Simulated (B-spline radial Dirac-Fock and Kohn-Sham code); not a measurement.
Scattering functions of Cl⁺

System: Cl⁺, configuration 1s2 2s2 2p6 3s2 3p4, inside a Watson sphere of charge -1 and radius 2.2 Å (a model of the Madelung potential; inside it an electron's potential energy is raised by 6.5 eV).

Level of theory: relativistic Hartree-Fock (Dirac-Fock) wave functions, averaged over the configuration; a radial B-spline solver. f₀ is the Fourier transform of the spherical electron density, S the Waller-Hartree incoherent function, and s = sin θ/λ. The electron scattering factor follows from the Mott-Bethe formula f_e = 0.023934 Å⁻¹·(Z − f₀)/s².

```
s (Å⁻¹)      f₀       S  f_e (Å)
      0  16.000   0.000        –
   0.08  15.090   1.116    7.141
    0.1  14.633   1.637    5.666
   0.12  14.119   2.193    4.788
   0.15  13.290   3.036    3.947
   0.19  12.165   4.091    3.205
   0.24  10.876   5.220    2.545
    0.3   9.623   6.295    1.962
   0.37   8.564   7.247    1.475
   0.46   7.638   8.183    1.059
   0.57   6.800   9.136    0.751
   0.71   5.840  10.224    0.530
   0.89   4.663  11.427    0.373
   1.11   3.458  12.550    0.263
   1.38   2.458  13.461    0.183
   1.71   1.796  14.117    0.124
   2.14   1.409  14.621    0.081
   2.66   1.182  15.029    0.054
   3.31   0.973  15.390    0.035
   4.12   0.741  15.674    0.023
   5.13   0.511  15.854    0.015
   6.39   0.317  15.946    0.010
   7.96   0.179  15.983    0.006
```

f₀ starts at the number of electrons, 16, and has fallen to half at s ≈ 0.42 Å⁻¹. The sum of ⟨r²⟩ over the electrons is 20.71 bohr². For an ion f_e diverges as s goes to zero, because of the net charge.

Values without a named source are computed, but for edge energies of neutral atoms, which are taken from tables.
